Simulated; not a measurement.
The numbers below are computed, except where a source is named.
Neutral mendelevium inside a hard spherical wall (all orbitals vanish at R), configuration held at [Rn] 5f13 7s2 and not refilled when levels cross. Code: a radial shooting solver on a logarithmic mesh with Libxc functionals. Model: scalar-relativistic Kohn-Sham, LDA (Slater exchange, VWN5 correlation), spin-unpolarised, spherical densities, finite nucleus; Fermi nuclear charge, rms radius 5.89 fm (estimated from 0.836 A^(1/3) + 0.57 fm). Eigenvalues in eV, with the zero of energy where the potential of the charges vanishes at infinity; a dash marks a level that is unbound or too diffuse for the functional's potential to be trusted. A positive occupied level is held by the wall or, in an anion where self-interaction has pushed it up, behind a barrier. The pressure on the wall is -dE/dV.

| R (bohr) | E (hartree) | kinetic (hartree) | e(6s) | e(6p) | e(5f) | e(7s) | e(7p, empty) | e(6d, empty) | pressure (GPa) |
|---|---|---|---|---|---|---|---|---|---|
| free | -35591.4617 | 43712.545 | -62.009 | -25.541 | -5.598 | -4.287 | -0.869 | -0.553 | 0 |
| 20 | -35591.4617 | 43712.545 | -62.009 | -25.541 | -5.598 | -4.287 | -0.868 | -0.553 | < 0.0001 |
| 12 | -35591.4616 | 43712.547 | -61.994 | -25.525 | -5.583 | -4.274 | -0.752 | -0.509 | 0.00265 |
| 10 | -35591.4604 | 43712.560 | -61.919 | -25.451 | -5.509 | -4.211 | -0.493 | -0.394 | 0.0315 |
| 8 | -35591.4516 | 43712.632 | -61.570 | -25.109 | -5.165 | -3.879 | 0.397 | 0.044 | 0.376 |
| 5 | -35591.2406 | 43713.711 | -58.704 | -22.388 | -2.305 | 0.432 | 8.771 | 3.801 | 22.7 |
| 4 | -35590.7402 | 43715.989 | -55.235 | -19.188 | 1.304 | 7.960 | 21.380 | 8.831 | 136 |
| 3 | -35588.3042 | 43726.758 | -45.073 | -9.012 | 12.588 | 35.512 | 61.485 | 24.677 | 1390 |
| 2.5 | -35583.5740 | 43746.292 | -31.838 | 6.175 | 27.686 | 77.352 | 116.12 | 47.237 | 5840 |
| 2 | -35568.3096 | 43804.152 | 0.129 | 46.648 | 61.361 | 183.38 | 244.92 | 104.45 | 31800 |
| 1.5 | -35505.4032 | 44024.624 | 109.40 | 188.41 | 151.88 | 503.96 | 612.21 | 286.68 | 265000 |

Run times: 11 timed runs behind this needed 0.16 to 0.23 s of wall time each (median 0.19 s), on one thread (processor not recorded).
